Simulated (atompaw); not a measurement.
# PBE PAW (atompaw) dataset for Yb (Z = 70), scalar-relativistic all-electron reference.

Input for atompaw 4.2.0.5:

```
Yb 70
GGA-PBE scalarrelativistic loggrid 2001 logderivrange -6 5 276
6 6 5 4 0 0
6 1 0
5 2 0
0 0 0
c
c
c
c
v
v
c
c
c
v
v
c
c
v
c
3
3.00 2.25 2.00 2.20
n
n
y
0.4
n
y
0.5
y
1.7
n
custom rrkj gramschmidtortho sinc
4 0.5 troulliermartins
1.40
2.30
2.40
2.25
3.00
3.00
3.00
2.70
PWSCFOUT
UPFDX 0.0125d0 UPFXMIN -7.d0 UPFZMESH 70.d0
END
```

Command:

```bash
atompaw < Yb.input > Yb.log
```

Output (summary file):

```
Completed calculations for Yb (AE)

 Exchange-correlation type: GGA, Perdew-Burke-Ernzerhof

 Radial integration grid is logarithmic
 r0 =   9.7284957E-05 h =   6.8099470E-03   n =      2001 rmax =   8.0000000E+01

 Scalar relativistic calculation

 AEatom converged in  72 iterations
   nz     =  70.00
   delta  =       1.908638266126E-15

 All Electron Orbital energies:
  n  l      occupancy      energy
  1  0      2.0000000E+00 -4.5014853E+03
  2  0      2.0000000E+00 -7.6265601E+02
  3  0      2.0000000E+00 -1.7190184E+02
  4  0      2.0000000E+00 -3.3818710E+01
  5  0      2.0000000E+00 -4.0371736E+00
  6  0      2.0000000E+00 -2.8813372E-01
  2  1      6.0000000E+00 -6.7208929E+02
  3  1      6.0000000E+00 -1.4460612E+02
  4  1      6.0000000E+00 -2.4861437E+01
  5  1      6.0000000E+00 -2.0157664E+00
  6  1      0.0000000E+00 -8.1342736E-02
  3  2      1.0000000E+01 -1.1139965E+02
  4  2      1.0000000E+01 -1.3078161E+01
  5  2      0.0000000E+00 -4.9093277E-02
  4  3      1.4000000E+01 -2.2178771E-01

 Total energy
   Total                    :   -28119.60969856126758

 ---
 Completed calculations for Yb (SC)

 Exchange-correlation type: GGA, Perdew-Burke-Ernzerhof

 Radial integration grid is logarithmic
 r0 =   9.7284957E-05 h =   6.8099470E-03   n =      2001 rmax =   8.0000000E+01

 Scalar relativistic calculation

 SCatom converged in   4 iterations
   nz     =  70.00
   delta  =       4.058238368981E-16

 Valence Electron Orbital energies:
  n  l      occupancy      energy
   5  0      2.0000000E+00 -4.0371736E+00
   6  0      2.0000000E+00 -2.8813372E-01
   5  1      6.0000000E+00 -2.0157664E+00
   6  1      0.0000000E+00 -8.1342736E-02
   5  2      0.0000000E+00 -4.9093278E-02

 Total energy
   Total                    :   -28119.60969856487645
   Valence                  :     -640.74164187505403

 PAW parameters:
       lmax =            3
         rc =    3.0029675806369642
        irc =         1519
   rc_shape =    2.2559529809191665
    rc_vloc =    2.0093235024805391
    rc_core =    2.2103298560172897
   Vloc: Norm-conserving Troullier-Martins with l= 4;e=   5.0000E-01
   Projector type: RRKJ pseudization + Gram-Schmidt ortho.
   Sinc^2 compensation charge shape zeroed at   2.2560E+00

 Number of basis functions     8
 No.   n  nodes  l      Energy         Cp coeff         Occ
  1    5    4    0   -0.4037174E+01  0.1000000E+01  0.2000000E+01
  2    6    5    0   -0.2881337E+00 -0.7761038E-01  0.2000000E+01
  3    5    3    1   -0.2015766E+01  0.1000000E+01  0.6000000E+01
  4    6    4    1   -0.8134274E-01 -0.7671890E+00  0.0000000E+00
  5    5    2    2   -0.4909328E-01  0.1000000E+01  0.0000000E+00
  6  999    3    2    0.4000000E+00  0.3011279E+01  0.0000000E+00
  7  999    1    3    0.5000000E+00  0.1000000E+01  0.0000000E+00
  8  999    2    3    0.1700000E+01  0.1440839E+00  0.0000000E+00

 Eigenvalues of overlap operator (in the basis of projectors):
    1        7.61049174E-02
    2        1.03233623E-01
    3        2.20347337E-01
    4        1.70726675E+00
    5        2.71601152E+00
    6        2.27004859E+01
    7        3.73458406E+02
    8        1.25856894E+04

 Orbital leakage outside PAW augmentation regions
   orb  is_core?  %out_of_sphere
   1 0    T           0.00
   2 0    T           0.00
   3 0    T           0.00
   4 0    T           0.00
   5 0    F           0.12
   6 0    F          72.41
   2 1    T           0.00
   3 1    T           0.00
   4 1    T           0.00
   5 1    F           1.20
   6 1    F          93.53
   3 2    T           0.00
   4 2    T           0.00
   5 2    F          57.52
   4 3    T           0.64

 Summary of PAW energies
   Total valence energy     :   -640.74164073720431
   Smooth energy            :    -12.15830564353244
   One center               :   -628.58333509367185
   Smooth kinetic           :     20.70166469409764
   Vloc energy              :    -25.72735764759457
   Smooth exch-corr         :    -12.22319873474718
   One-center xc            :   -573.32519153954070
```

The run took about 59 s on one core of a shared server CPU.
